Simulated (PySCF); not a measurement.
## Field gradients at the hydrogen positions

Species: methylcyclooctane, C₉H₁₈.
Cartesian coordinates in Å at the PBE0-D3(BJ)/def2-SVP level; atoms count from 1:
```xyz
27
C9H18 angstrom
C      2.683    0.077    0.643
C      1.561   -0.189   -0.355
C      0.802    1.089   -0.725
C      0.070    1.846    0.378
C     -1.089    1.123    1.068
C     -2.075    0.411    0.130
C     -1.887   -1.099   -0.019
C     -0.602   -1.621   -0.661
C      0.692   -1.362    0.123
H      2.284    0.392    1.621
H      3.362    0.868    0.289
H      3.285   -0.830    0.815
H      2.034   -0.523   -1.298
H      0.088    0.853   -1.532
H      1.527    1.782   -1.184
H     -0.326    2.771   -0.074
H      0.789    2.183    1.144
H     -0.706    0.402    1.808
H     -1.635    1.875    1.662
H     -3.099    0.569    0.505
H     -2.057    0.890   -0.865
H     -1.979   -1.557    0.983
H     -2.741   -1.491   -0.599
H     -0.726   -2.709   -0.784
H     -0.506   -1.227   -1.688
H      0.451   -1.235    1.192
H      1.326   -2.263    0.084
```

Level: PBE0/pcSseg-1 (PySCF, non-relativistic); Q(2H) = 0.00286 b; rigid geometry, the same for H and D, with no vibrational averaging.

**Question.** Give the electric field gradient Vzz (the principal value of largest size), its asymmetry and the 2H coupling at each hydrogen.

**Answer.** 
| atom | bonded to | bond length (Å) | Vzz (au) | η | χzz (kHz) |
| --- | --- | --- | --- | --- | --- |
| H10 | C1 | 1.102 | 0.2903 | 0.02 | 195 |
| H11 | C1 | 1.101 | 0.2923 | 0.02 | 196 |
| H12 | C1 | 1.101 | 0.2922 | 0.02 | 196 |
| H13 | C2 | 1.106 | 0.2772 | 0.01 | 186 |
| H14 | C3 | 1.102 | 0.2859 | 0.03 | 192 |
| H15 | C3 | 1.104 | 0.2852 | 0.03 | 192 |
| H16 | C4 | 1.104 | 0.2837 | 0.03 | 191 |
| H17 | C4 | 1.103 | 0.2860 | 0.02 | 192 |
| H18 | C5 | 1.102 | 0.2870 | 0.02 | 193 |
| H19 | C5 | 1.102 | 0.2875 | 0.03 | 193 |
| H20 | C6 | 1.102 | 0.2873 | 0.03 | 193 |
| H21 | C6 | 1.105 | 0.2836 | 0.03 | 191 |
| H22 | C7 | 1.106 | 0.2804 | 0.03 | 188 |
| H23 | C7 | 1.103 | 0.2854 | 0.03 | 192 |
| H24 | C8 | 1.102 | 0.2872 | 0.03 | 193 |
| H25 | C8 | 1.104 | 0.2842 | 0.02 | 191 |
| H26 | C9 | 1.103 | 0.2848 | 0.03 | 191 |
| H27 | C9 | 1.103 | 0.2864 | 0.03 | 192 |

**Question.** A static deuteron (I = 1) shows a doublet split by (3/2)χ, (3/4)χ(1 + η) and (3/4)χ(1 − η) with the field along z, y and x of the gradient. What are these for H24?

**Answer.** With |χ| = 193.0 kHz and η = 0.030: 290, 149 and 140 kHz, to first order and without motion.

Geometry: PBE0-D3(BJ)/def2-SVP, one conformer, isolated molecule. A larger basis could move these couplings by a tenth or more.

These values come from a run that also computed NMR shieldings. Time: 59 s. Hardware: one thread, Arm Neoverse V1 (shared host).
